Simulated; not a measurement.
Results of a calculation; reference values are marked as such.
Question: Lr XXX, 74 electrons, occupied as [Xe] 4f14 5d6. Code: a radial shooting solver on a logarithmic mesh with Libxc functionals. Model: Dirac Kohn-Sham, LB94 model potential, spin-unpolarised, spherical densities, finite nucleus; open shells fill j = l - 1/2 first; Fermi nuclear charge, rms radius 5.95 fm (estimated from 0.836 A^(1/3) + 0.57 fm). Some entries of the table are withheld. Estimate them.

orbital,occ.,eigenvalue (eV),<1/r> (bohr^-1)
1s1/2,2,-154545.9,152.7
2s1/2,2,-30893.49,39.78
2p1/2,2,-30016.06,40.00
2p3/2,4,-23137.30,26.06
3s1/2,2,-8692.381,14.24
3p1/2,2,-8272.508,14.21
3p3/2,4,-6640.398,10.50
3d3/2,4,-5973.828,10.41
3d5/2,6,-5667.668,9.759
4s1/2,2,-2943.577,6.118
4p1/2,2,-2744.711,6.033
4p3/2,4,-2292.790,4.761
4d3/2,4,-1976.961,4.602
4d5/2,6,-1897.541,4.374
4f5/2,6,-1484.186,4.163
4f7/2,8,-1461.277,4.078
5s1/2,2,(1),2.926
5p1/2,2,-1184.202,(2)
5p3/2,4,-1046.539,(3)
5d3/2,4,-913.0433,2.221
5d5/2,2,-889.8560,2.139

Answer: 
(1) 5s1/2 eigenvalue (eV): -1271.201
(2) 5p1/2 <1/r> (bohr^-1): 2.839
(3) 5p3/2 <1/r> (bohr^-1): 2.367

Timing: the run behind this took 0.2 s on one thread (processor not recorded).
